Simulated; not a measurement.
CH5BOS (`CSBO`). The species carries charge 0 and has multiplicity 1. All single points use the PBE0-D4/def2-TZVP geometry. It is one conformer, not always the lowest.

```xyz
9

C    -1.484   -0.142   -0.685
S     0.261   -0.072   -1.158
B     1.079    0.098    0.428
O     2.432    0.180    0.438
H    -1.584   -0.063    0.397
H    -2.018    0.680   -1.159
H    -1.911   -1.086   -1.020
H     0.429    0.136    1.437
H     2.795    0.269    1.321
```

(1) What is the dipole moment at ωB97M-V/def2-TZVPP? (Estimate.)

(2) And with PBE, r2SCAN, B3LYP? (Best estimate.)

(3) Give the Mulliken charges with ωB97M-V, PBE, B3LYP in def2-TZVPP. (An estimate is asked.)

## Answers

(1) The calculation gave: 2.18 D, with components (-0.89, 0.10, 1.99) D in this frame, pointing from negative to positive charge.

(2) The program gave: PBE 2.04 D, r2SCAN 2.17 D, B3LYP 2.17 D.

(3) The program gave:
```
atom  ωB97M-V    PBE  B3LYP
  C1    -0.32  -0.25  -0.26
  S2    -0.09  -0.13  -0.13
  B3     0.05   0.08   0.11
  O4    -0.25  -0.22  -0.25
  H5     0.12   0.11   0.11
  H6     0.13   0.12   0.12
  H7     0.13   0.12   0.12
  H8     0.02  -0.04  -0.02
  H9     0.19   0.21   0.20
```

B3LYP here is the variant with VWN-RPA as its local correlation; programs differ in this.

Wall-clock times of runs on this molecule (9 atoms): PBE0-D4/def2-TZVPP single point, 2.4 s; B97M-V/def2-TZVPP single point, 9 s; wB97M-V/def2-TZVPP single point, 10 s; PBE0-D4/def2-TZVP relaxation, 72 s; PBE0-D4/def2-TZVP vibrational analysis, 1.7 min. They ran on 2 threads of Arm Neoverse V2. The hosts were shared, and the program was a development build.
